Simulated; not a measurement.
All-electron atom: At V in [Hg] 6p1. Calculated with a radial shooting solver on a logarithmic mesh with Libxc functionals: Dirac Kohn-Sham, exchange-only PBE, spin-unpolarised, spherical densities, finite nucleus; open shells fill j = l - 1/2 first; Fermi nuclear charge, rms radius 5.5391 fm.

Radial electron density D(r) = 4 pi r^2 rho(r):

r (bohr)   D(r) (e/bohr)
0.0005893          7.059
0.0007923          10.90
0.001074           16.80
0.001444           25.14
0.001941           36.78
0.00263            52.72
0.003536           71.92
0.004755           93.10
0.006393           112.6
0.008664           125.1
0.01165            125.6
0.01566            117.0
0.02122            112.1
0.02853            126.2
0.03836            152.7
0.05199            159.1
0.0699             136.1
0.09398            132.0
0.1264             152.9
0.1713             126.2
0.2302             89.43
0.3096             103.7
0.4195             85.47
0.564              42.89
0.7583             29.75
1.028              21.06
1.382              10.15
1.858              4.024
2.498              1.184
3.385             0.1667
4.551           0.008345

D(r) has 4 maxima, at r = 0.0102, 0.0472, 0.130, 0.333 bohr, and minima at 0.0202, 0.0834, 0.236 bohr, inside which lie 2.04, 10.97, 30.05 electrons.

The run behind this took 0.22 s (wall time) on one thread (processor not recorded).
